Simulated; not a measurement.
`C=C[SiH]1CN1` + `[Cl][GaH][GeH3]` → `Cl[SiH]1CN1` + `C=[CH][GaH][GeH3]`  (redistribution)

Gas-phase electronic energies from the program, PBE0-D4/def2-TZVP geometries. CCSD(T)/CBS adds triple-zeta CCSD(T) − MP2 to the extrapolated MP2 energy (def2 sets, frozen cores). DFT in def2-TZVPP. B3LYP here is the variant with VWN-RPA as its local correlation; programs differ in this. For Ga, Ge outer-core shells are correlated without core-valence functions, which leaves a few kJ/mol of doubt a bond. Scalar relativity is left out up to krypton. One conformer a species, not always the lowest.

`C=C[SiH]1CN1`:

Cartesian coordinates in Å:
```
C -0.683 -0.184 -1.904
C -0.206 -1.047 -1.009
Si -0.025 -0.655 0.789
C 1.055 0.731 1.311
N -0.429 0.895 1.405
H -1.009 0.813 -1.620
H -0.770 -0.432 -2.958
H 0.089 -2.036 -1.356
H -0.324 -1.814 1.659
H 1.572 0.784 2.267
H 1.564 1.279 0.518
H -0.835 1.667 0.898
```

`[Cl][GaH][GeH3]`:

Cartesian coordinates in Å:
```
Cl -2.084 0.718 1.879
Ga -1.186 0.642 -0.083
Ge 0.972 -0.485 -0.151
H -2.045 1.327 -1.195
H 1.976 0.268 0.737
H 0.828 -1.916 0.391
H 1.539 -0.555 -1.578
```

`Cl[SiH]1CN1`:

Cartesian coordinates in Å:
```
Cl -1.766 1.165 1.426
Si -0.834 -0.279 0.319
C 0.482 0.231 -0.830
N 0.834 -0.533 0.421
H -1.731 -1.441 0.223
H 0.746 -0.277 -1.754
H 0.728 1.292 -0.840
H 1.540 -0.158 1.034
```

`C=[CH][GaH][GeH3]`:

Cartesian coordinates in Å:
```
C 0.778 -0.947 -1.641
C -0.127 0.027 -1.746
Ga -0.849 0.914 -0.163
Ge -0.074 0.206 2.047
H 1.148 -1.285 -0.675
H 1.196 -1.454 -2.509
H -0.449 0.313 -2.746
H -1.913 2.065 -0.301
H 0.572 1.379 2.810
H -1.249 -0.290 2.914
H 0.966 -0.931 2.009
```

```json
{"level": "r2SCAN-D4", "ΔE (kcal/mol)": "9.4"}
{"level": "PBE0-D4", "ΔE (kcal/mol)": "9.1"}
{"level": "B2PLYP", "ΔE (kcal/mol)": "9.0"}
{"level": "PBE", "ΔE (kcal/mol)": "9.2"}
{"level": "PBE0", "ΔE (kcal/mol)": "9.2"}
{"level": "B3LYP", "ΔE (kcal/mol)": "9.7"}
{"level": "CCSD(T)/def2-TZVPP", "ΔE (kcal/mol)": "8.1"}
{"level": "CCSD/CBS(def2)", "ΔE (kcal/mol)": "7.8"}
```

Q: What does CCSD(T)/CBS give? (Best estimate.)

A: Computed: +7.6 kcal/mol. The listed levels differ from it by 1.8, 1.5, 1.4, 1.6, 1.6, 2.1, 0.5, 0.2 kcal/mol.

Largest T1 diagnostic among the species: 0.013.

In def2-TZVPP, CCSD(T) changes the Hartree–Fock value by −2.7 kcal/mol (the triples alone add −0.2 kcal/mol) and MP2 changes it by −3.4 kcal/mol.

CCSD(T)/CBS has its own doubt, a few kJ/mol and more with outer-core shells, so smaller differences from it don't rank the levels.

Wall times of runs on species here (7 to 12 atoms): PBE0-D4/def2-TZVPP single point (4 runs), 1.4 to 3.6 s each; r2SCAN-D4/def2-TZVPP single point (4 runs), 1.9 to 5.5 s each; PBE0-D4/def2-TZVP relaxation (4 runs), 37 to 74 s each; CCSD(T)/def2-TZVPP single point (4 runs), 19 to 87 s each; PBE0-D4/def2-TZVP vibrational analysis (3 runs), 49 s to 2.3 min each. They ran on 2 to 4 threads of various Intel Xeon processors (where recorded). Some hosts were shared, so the times are rough. The program was a development build.
